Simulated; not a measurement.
The numbers below are computed, except where a source is named.
Species: the protactinium ion Pa22+. Configuration: [Xe] 4f14 5d1 (the NIST ground configuration).

Level of theory: Dirac Kohn-Sham, XLYP, spin-unpolarised, spherical densities, point nucleus; open shells fill j = l - 1/2 first (a radial shooting solver on a logarithmic mesh with Libxc functionals).

Energy parts (eV):
| part | energy |
|---|---|
| total | -738210.65 |
| kinetic | 901728.42 |
| electron-nucleus | -1867496.24 |
| Hartree | 239864.84 |
| exchange-correlation | -12307.67 |

Orbitals (lengths in bohr, moments of r in powers of bohr; <r^-3> diverges for s and p1/2):
| orbital | occ. | eigenvalue (eV) | <r^-3> | <r^2> | small-component weight |
|---|---|---|---|---|---|
| 1s1/2 | 2 | -113324.9 | - | 0.0002695 | 1.24e-01 |
| 2s1/2 | 2 | -21493.25 | - | 0.003978 | 2.93e-02 |
| 2p1/2 | 2 | -20732.44 | - | 0.002749 | 2.94e-02 |
| 2p3/2 | 4 | -17102.81 | 33970 | 0.003916 | 2.49e-02 |
| 3s1/2 | 2 | -5778.131 | - | 0.02571 | 1.00e-02 |
| 3p1/2 | 2 | -5433.978 | - | 0.02313 | 9.98e-03 |
| 3p3/2 | 4 | -4598.780 | 8399 | 0.02926 | 8.68e-03 |
| 3d3/2 | 4 | -4054.509 | 1494 | 0.02197 | 8.57e-03 |
| 3d5/2 | 6 | -3883.968 | 1157 | 0.02360 | 8.25e-03 |
| 4s1/2 | 2 | -1824.712 | - | 0.1189 | 3.65e-03 |
| 4p1/2 | 2 | -1670.173 | - | 0.1187 | 3.55e-03 |
| 4p3/2 | 4 | -1451.623 | 2225 | 0.1458 | 3.05e-03 |
| 4d3/2 | 4 | -1205.452 | 371.5 | 0.1449 | 2.85e-03 |
| 4d5/2 | 6 | -1164.843 | 280.5 | 0.1534 | 2.73e-03 |
| 4f5/2 | 6 | -841.5476 | 69.45 | 0.1452 | 2.40e-03 |
| 4f7/2 | 8 | -830.8915 | 65.17 | 0.1492 | 2.35e-03 |
| 5s1/2 | 2 | -752.2453 | - | 0.4724 | 1.29e-03 |
| 5p1/2 | 2 | -689.5708 | - | 0.5018 | 1.22e-03 |
| 5p3/2 | 4 | -629.5128 | 626.4 | 0.5936 | 1.08e-03 |
| 5d3/2 | 1 | -532.7716 | 97.37 | 0.6752 | 9.49e-04 |
| 5d5/2 | 0 | -522.1556 | 74.27 | 0.7042 | 9.21e-04 |

The highest occupied level is 5d3/2 at -532.77 eV. For comparison, the ionisation energy in NIST's Atomic Spectra Database is 546 eV (theoretical). In exact Kohn-Sham theory the highest level is minus the ionisation energy, but local and semilocal functionals leave it too shallow, through self-interaction and a potential that decays too fast; potentials with the right tail come closer. The density falls to 0.001 e/bohr^3 at r = 1.67 bohr. Summed over all electrons, <r^2> = 10.10 bohr^2, which gives a Langevin (diamagnetic) susceptibility term of -8 x 10^-6 cm^3/mol.

Beside tabulated values, note that spin-unpolarised runs miss the spin-polarisation part of the exchange energy of open shells.

Run time: the calculation behind this took 0.18 s on one thread (processor not recorded).
